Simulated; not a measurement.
Neutral neon, 10 electrons, occupied as [He] 2s2 2p5 3s1 (not the ground configuration).

Method: Dirac Kohn-Sham, PBEsol, spin-unpolarised, spherical densities, finite nucleus; open shells fill j = l - 1/2 first; Fermi nuclear charge, rms radius 3.0055 fm; computed with a radial shooting solver on a logarithmic mesh with Libxc functionals.

Energy parts (eV):
| part | energy |
|---|---|
| total | -3483.764 |
| kinetic | 3483.101 |
| electron-nucleus | -8319.435 |
| Hartree | 1667.686 |
| exchange-correlation | -315.115 |

Orbitals (lengths in bohr, moments of r in powers of bohr):
orbital  occ.  eigenvalue (eV)     <r>  small-component weight
1s1/2       2        -843.5379  0.1582                1.23e-03
2s1/2       2         -48.1792  0.8669                1.49e-04
2p1/2       2         -25.0490  0.8871                1.29e-04
2p3/2       3         -24.9313  0.8893                1.28e-04
3s1/2       1          -2.5951   4.361                8.18e-06

The highest occupied level is 3s1/2 at -2.595 eV. Summed over all electrons, <r^2> = 29.32 bohr^2, which gives a Langevin (diamagnetic) susceptibility term of -23.2 x 10^-6 cm^3/mol.

The run behind this took 0.05 s of wall time on one thread (processor not recorded).
